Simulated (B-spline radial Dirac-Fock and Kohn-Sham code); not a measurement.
These are calculated numbers from a radial B-spline solver; the model is relaxed Dirac-Fock hole states (ΔSCF) with Breit and QED corrections and a finite nucleus. No correlation.

Q: An atom or ion in its tabulated ground configuration has these computed binding energies (the last is its least bound level). Which is it?

| level | binding energy (eV) |
| --- | --- |
| L1 | 4099.5 |
| L2 | 3811.9 |
| M2 | 882.2 |
| M4 | 649.2 |
| M5 | 643.1 |
| N1 | 344.0 |
| N2,3 | 297.4 |

A: Ag¹²⁺: Z = 47 with 35 electrons, [Ar] 3d10 4s2 4p5.

Q: Identify the element and charge state from the binding energies below (tabulated ground configuration; the least bound level is included).

```tsv
level	binding energy (eV)
K	7314.9
L1	1423.8
L2,3	1327.0
```

A: Mn¹⁷⁺: Z = 25 with 8 electrons, [He] 2s2 2p4. The hydrogen-like estimate √(E/Ry) = 23.2 for the K level lies 1.8 below Z; the outermost level, at 1327.0 eV, fixes the charge.

Q: Identify the element and charge state from the binding energies below (tabulated ground configuration; the least bound level is included).

```tsv
level	binding energy (eV)
2p1/2	19403.3
3d3/2	3687.7
4p3/2	1238.1
5s	567.4
5p1/2	503.5
5p3/2	456.2
5d	358.7
```

A: Ac¹⁶⁺: Z = 89 with 73 electrons, [Xe] 4f14 5d5.

Q: Identify the element and charge state from the binding energies below (tabulated ground configuration; the least bound level is included).

| level | binding energy (eV) |
| --- | --- |
| 3p1/2 | 1290.1 |
| 3d3/2 | 917.0 |
| 3d5/2 | 898.6 |
| 4d3/2 | 128.4 |
| 4d5/2 | 125.2 |
| 5s | 58.37 |
| 4f | 17.23 |

A: Ce²⁺: Z = 58 with 56 electrons, [Xe] 4f2.
